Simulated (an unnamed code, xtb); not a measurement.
One start relaxed at several levels (xtb for GFN2-xTB, else the unnamed code in def2-TZVP; correlated levels with the program's default frozen cores; the unnamed code runs restricted): CH6OSi (intended: SMILES CO[SiH3]), torsions set: H4-C1-O2-Si3 = 60 deg, C1-O2-Si3-H7 = -120 deg.

```xyz
9

C     -0.1061     1.0918    -0.6821
O     -0.7465    -0.1582    -0.6271
Si     0.0144    -1.1120     0.6004
H      0.9755     0.9857    -0.9249
H     -0.5679     1.6863    -1.4968
H     -0.2466     1.6641     0.2629
H      0.5704    -2.3393     0.0093
H     -0.9827    -1.4792     1.6166
H      1.0896    -0.3391     1.2416
```
Charge 0, spin multiplicity 1.

MP2 started from the saddle point reached with PBE0/def2-TZVP and slid off it during its first relaxation. The start has about Cs symmetry, which a relaxation tends to keep; saddle points are then followed down their imaginary modes, and whether a run stops on one can hang on numerical noise. Bonds are judged by distance (1.2 times the sum of covalent radii, 1.32 for bridging hydrogen, 1.5 where pieces are held stiffly; atoms across a flat four-ring of two O, N, S or halogen bridges, and doubly bridged s-block atoms, are not joined).

```
level                first stationary point  lowering from it (kcal/mol)  final structure  point group  C–O bonds (Å)  O–Si bonds (Å)   C–H bonds (Å)  lowest mode (cm⁻¹)  rough cost (core-s, shared machine)
--------  ---------------------------------  ---------------------------  ---------------  -----------  -------------  --------------  --------------  ------------------  -----------------------------------
GFN2-xTB  saddle of order 2, 164i, 31i cm⁻¹                          1.7       same bonds           Cs          1.392           1.620  1.091 to 1.093                 102                                    -
PBE           first-order saddle, 135i cm⁻¹                          1.3       same bonds           Cs          1.425           1.661  1.099 to 1.104                 101                                  200
PBE0          first-order saddle, 131i cm⁻¹                          1.2       same bonds           Cs          1.408           1.642  1.091 to 1.096                  97                                  300
MP2                                 minimum                          0.0       same bonds           Cs              ?               ?               ?                   ?       500 (from a pre-relaxed start)
```

Task: Estimate the withheld MP2 entries.

Result: 
- MP2, C–O bonds (Å): 1.421
- MP2, O–Si bonds (Å): 1.650
- MP2, C–H bonds (Å): 1.089 to 1.094
- MP2, lowest mode (cm⁻¹): 105
